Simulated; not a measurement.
Values are calculated unless marked as measured or tabulated.
Eu3+, 60 electrons, occupied as [Xe] 4f6 (the NIST ground configuration). Code: a radial shooting solver on a logarithmic mesh with Libxc functionals. Model: Dirac Kohn-Sham, BP86, spin-unpolarised, spherical densities, finite nucleus; open shells fill j = l - 1/2 first; Fermi nuclear charge, rms radius 5.1115 fm.

Normalised radial functions P(r) = r R(r) (large component), r in bohr:

r	4d3/2	5p1/2
0.00212	0.0001	0.0070
0.003214	0.0003	0.0121
0.004873	0.0008	0.0213
0.007386	0.0024	0.0380
0.0112	0.0069	0.0669
0.01697	0.0198	0.1128
0.02573	0.0543	0.1735
0.039	0.1385	0.2238
0.05912	0.3126	0.1972
0.08962	0.5816	0.0158
0.1369	0.7887	-0.2620
0.2076	0.5302	-0.2759
0.3147	-0.3896	0.1867
0.477	-1.2821	0.4869
0.7231	-1.2117	-0.0931
1.096	-0.5309	-0.8530
1.662	-0.1027	-0.8336
2.519	-0.0068	-0.3340
3.818	-0.0001	-0.0489

4d3/2: eigenvalue -169.10 eV, 1 radial node at r = 0.270 bohr, <r> = 0.646 bohr, 90 % of the charge inside 0.970 bohr. 5p1/2: eigenvalue -53.923 eV, 3 radial nodes at r = 0.0919, 0.274, 0.692 bohr, <r> = 1.50 bohr, 90 % of the charge inside 2.18 bohr.

Cost: the calculation behind this needed 0.19 s (wall time) on one thread of Arm Neoverse N1. The host was shared with other jobs.
